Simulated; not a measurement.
All-electron atom: Ar14+ in [He] 2s2.

All-electron calculation, scalar-relativistic Kohn-Sham, exchange-only r2SCAN, spin-polarised, spherical densities, finite nucleus; meta-GGA in the generalised Kohn-Sham scheme; Fermi nuclear charge, rms radius 3.4274 fm. Program: a radial shooting solver on a logarithmic mesh with Libxc functionals.

Energy parts (eV):
part                  energy
total             -10316.722
kinetic            10400.549
electron-nucleus  -21448.273
Hartree             1116.384
exchange            -385.381

Orbitals (lengths in bohr, moments of r in powers of bohr):
| orbital | occ. | eigenvalue (eV) | <1/r> |
|---|---|---|---|
| 1s | 2 | -3839.608 | 17.80 |
| 2s | 2 | -827.2327 | 4.094 |

The highest occupied level is 2s at -827.23 eV. The density falls to 0.001 e/bohr^3 at r = 1.03 bohr. The electron density at the nucleus is 4460 e/bohr^3 (large components only).

Time and hardware: the run behind this took 0.06 s of wall time on one thread (processor not recorded).
